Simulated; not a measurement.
## Abstraction of H: C2H8Si2 + Ge2H5O → C2H7Si2 + Ge2H6O

Species: C2H8Si2 `C=C[SiH2][SiH3]`, singlet; Ge2H5O `[GeH2][O][GeH3]`, doublet; C2H7Si2 `C=C[SiH][SiH3]`, doublet; Ge2H6O `[GeH3][O][GeH3]`, singlet. A radical takes H: the energy is the difference in strength between the Si–H bond broken and the Ge–H bond made.

Shapes, held fixed at every level: PBE0-D4/def2-TZVP. Flexible molecules stand in one conformer, not always the lowest. Programs: an electronic-structure code. The zero-point and thermal change to 298 K, harmonic and unscaled (PBE0-D4/def2-TZVP), is +0.1 kJ/mol.

```tsv
level	kind	ΔH(298 K) (kJ/mol)	core time (sum over the molecules)
HF/def2-SVP	Hartree–Fock	+0.1	–
SPW92/def2-TZVPP	LDA	+6.4	18 s
r2SCAN-D4/def2-TZVPP	meta-GGA	+5.1	67 s
B3LYP-D4/def2-TZVPP	global hybrid	+12.8	60 s
BHLYP-D4/def2-TZVPP	global hybrid	+11.2	48 s
PBE0-D4/def2-TZVPP	global hybrid	+7.2	46 s
wB97M-V/def2-TZVPP	range-separated hybrid	+19.0	2.4 min
B2PLYP/def2-TZVPP	double hybrid	+14.4	73 s
```

B2PLYP/def2-TZVPP gives ΔH(298 K) = +14.4 kJ/mol; the levels span +0.1 to +19.0. The median of the levels is +9.2. No measured value is set beside it here. Spin contamination: C2H7Si2 (⟨S²⟩ up to 0.91). Open shells run unrestricted. Relativity is left out for Ge. Outer-core shells of Ge are correlated, in sets that cover them unevenly. Core time is wall time times threads, on shared x86 and Arm servers, and rough.

Cost: 36 timed runs behind this (inputs of 8 to 12 atoms) took 1.1 s to 1.8 min of wall time each (median 4 s), on 4 threads of various Arm Neoverse and Intel Xeon processors (where recorded). Among them: PBE0-D4/def2-TZVPP single point (4 runs), 2.2 to 3.5 s each; PBE0-D4/def2-TZVP vibrational analysis (4 runs), 82 s to 1.8 min each. Each time covers all that its run computed. Some hosts were shared with other jobs. The program was a development build.
